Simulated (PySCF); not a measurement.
ClHg, doublet, at a GFN2-xTB geometry (such geometries of metal compounds can be far from the true shape) (the spin is typed, not shown lowest) (core potentials on Hg).

Here is a job for PySCF.
```python
from pyscf import gto, scf, dft

mol = gto.M(
    atom='''
Hg   -0.000000   -0.000000   -0.460009
Cl    0.000000    0.000000    2.164750
''',
    basis='def2-tzvpp',
    ecp={'Hg': 'def2-tzvpp'},
    charge=0,
    spin=1,
    verbose=4,
)

mf = dft.UKS(mol)
mf.xc = 'tpss'
mf = mf.density_fit(auxbasis='def2-universal-jkfit')
mf.kernel()
mf.analyze()
```

Q: What does this run give for the number of basis functions, HOMO energy?

A: 
| Property | Value |
|---|---|
| number of basis functions | 101 |
| HOMO energy | -6.64 eV |

These values belong to the state on which the SCF converged, which isn't shown to be the lowest.
